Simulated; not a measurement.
`[CH3][SnH]([OH])[OH]` + `C[N]=[W]([OH])(=[N]C)[O]C` → `C[N]=[W](=[N]C)([O]C)[O]C` + `[OH][SnH2][OH]`  (substitution at a C–Sn bond)

Calculated with an electronic-structure code (gas phase, PBE0-D4/def2-TZVP geometries, no zero-point term in ΔE). CBS: MP2 limit from def2 TZ/QZ plus the TZ coupled-cluster correction, frozen cores. Functionals use def2-TZVPP. HSE06 is defined as in plane-wave codes. def2 core potentials past Kr. For Sn, W outer-core shells are correlated without core-valence functions, which leaves a few kJ/mol of doubt a bond. One conformer a species, not always the lowest.

`[CH3][SnH]([OH])[OH]`:

```xyz
10

C    -0.353    1.517    0.328
Sn    0.281   -0.320   -0.521
O    -1.214   -1.580   -0.740
O     1.466   -1.076    0.855
H     0.445    2.256    0.255
H    -0.590    1.351    1.378
H    -1.236    1.884   -0.194
H     1.026   -0.338   -2.054
H    -1.672   -1.769    0.082
H     1.846   -1.924    0.612
```

`C[N]=[W]([OH])(=[N]C)[O]C`:

Z-matrix (Å, degrees):
```
W
O 1 1.891
N 1 1.753 2 108.7
N 1 1.752 2 108.2 3 120.4
C 1 3.050 2 18.9 3 123.3
O 1 1.917 2 112.6 3 -120.8
C 3 1.417 1 163.1 2 110.1
C 4 1.417 1 160.8 2 -124.9
H 5 1.095 1 115.2 2 -83.8
H 5 1.094 1 125.6 2 56.4
H 5 1.095 1 86.4 2 167.1
H 6 0.959 1 119.8 2 104.5
H 7 1.096 3 111.9 1 9.6
H 7 1.096 3 110.9 1 -111.1
H 7 1.096 3 110.5 1 129.7
H 8 1.096 4 110.5 1 127.9
H 8 1.096 4 110.7 1 -113.1
H 8 1.096 4 111.9 1 7.6
```

`C[N]=[W](=[N]C)([O]C)[O]C`:

```xyz
21

C    -0.900   -0.037    2.719
N    -0.121   -0.151    1.542
W     0.368   -0.148   -0.143
N    -0.895    0.549   -1.141
C    -2.078    1.212   -1.550
O     1.935    0.904   -0.303
C     2.731    1.649    0.575
O     0.655   -1.933   -0.708
C     0.106   -2.767   -1.689
H    -1.058   -1.018    3.181
H    -1.883    0.406    2.517
H    -0.393    0.596    3.456
H    -2.745    1.416   -0.705
H    -1.845    2.165   -2.037
H    -2.631    0.600   -2.272
H     2.545    1.374    1.618
H     2.529    2.718    0.451
H     3.785    1.467    0.345
H     0.913   -3.314   -2.186
H    -0.447   -2.195   -2.441
H    -0.572   -3.493   -1.229
```

`[OH][SnH2][OH]`:

Cartesian coordinates in Å:
```
O -0.624 -1.533 -0.314
Sn -0.310 0.261 0.415
O 1.246 1.008 -0.519
H -0.815 -1.532 -1.255
H -1.567 1.332 0.011
H 0.022 -0.029 2.056
H 2.047 0.493 -0.393
```

| level | ΔE (kJ/mol) | difference from CCSD(T)/CBS |
| --- | --- | --- |
| revPBE-D4 | 80.4 | -12.7 |
| HSE06-D4 | 83.4 | -9.7 |
| ωB97X-V | 80.8 | -12.3 |
| PBE-QIDH | 87.3 | -5.8 |
| r2SCANh | 85.5 | -7.6 |
| BHLYP | 78.5 | -14.6 |
| CAM-B3LYP | 78.4 | -14.7 |
| RPA@PBE/def2-TZVPP | 78.6 | -14.5 |
| CCSD(T)/def2-SVP | 59.7 | -33.4 |
| MP2/CBS(def2) | 100.8 | 7.7 |
| CCSD(T)/CBS | 93.1 | 0 |

Largest T1 diagnostic among the species: 0.018.

Leaving LDA and LC-ωPBE aside and taking each functional with its dispersion term where it has one, the values, not all of them listed here, spread over 12.1 kJ/mol, from B97M-V to PBE-QIDH. LDA lies −4.9 kJ/mol from PBE without D4. At CCSD(T), def2-SVP lies −33.4 kJ/mol from the extrapolated value and def2-TZVPP −7.4 kJ/mol.

CCSD(T)/CBS has its own doubt, a few kJ/mol and more with outer-core shells, so smaller differences from it don't rank the levels.

Wall times of runs on species here (7 to 21 atoms): revPBE-D4/def2-TZVPP single point (4 runs), 0.9 to 6 s each on 4 threads, plus one NVIDIA H100 GPU for 2 of the runs; LC-wPBE/def2-TZVPP single point (3 runs), 1.1 to 7.5 s each on 4 threads, plus one NVIDIA H100 GPU for 2 of the runs; CCSD(T)/def2-SVP single point (4 runs), 1.4 to 9 s each on 4 threads, plus one NVIDIA H100 GPU for 2 of the runs; wB97X-V/def2-TZVPP single point (4 runs), 3.4 to 10 s each on 4 threads, plus one NVIDIA H100 GPU for 2 of the runs; CCSD(T)/def2-TZVPP single point (4 runs), 28 s to 2.4 min each on 4 threads, plus one NVIDIA H100 GPU for 2 of the runs; PBE0-D4/def2-TZVP relaxation (4 runs), 43 s to 2.4 min each on 4 threads, plus one NVIDIA H100 GPU for 2 of the runs. They ran on AMD EPYC 7R13 or Arm Neoverse V2 (where recorded). Some hosts and some GPUs were shared with other jobs. The program was a development build.
